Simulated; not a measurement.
The numbers below are computed, except where a source is named.
Spin polarisation of the 7p1 shell in neutral lawrencium. Start: [Rn] 5f14 7s2 7p(up 0.5, down 0.5); electrons of 7p are moved from spin down to spin up, other shells keep equal spins. Code: a radial shooting solver on a logarithmic mesh with Libxc functionals. Model: scalar-relativistic Kohn-Sham, BLYP, spin-polarised, spherical densities, finite nucleus; Fermi nuclear charge, rms radius of each element as measured or else 0.836 A^(1/3) + 0.57 fm.

moment (Bohr magnetons),E - E(0) (eV),e(7p up) (eV),e(7p down) (eV),7s down minus up (eV),5f down minus up (eV)
0,0.000,-1.760,-1.760,0.000,0.000
0.25,-0.005,-1.795,-1.721,0.061,0.003
0.5,-0.019,-1.826,-1.677,0.121,0.006
0.75,-0.042,-1.856,-1.626,0.182,0.010
1,-0.076,-1.883,-1.558,0.244,0.013

At moment 1 the spin-polarisation energy is -0.076 eV and the 7p exchange splitting 0.326 eV, that is 0.326 eV per Bohr magneton; E = -I m^2/4 would give I = 0.306 eV.

Cost: 5 timed runs behind this took 0.41 to 0.42 s of wall time each (median 0.41 s), on one thread (processor not recorded).
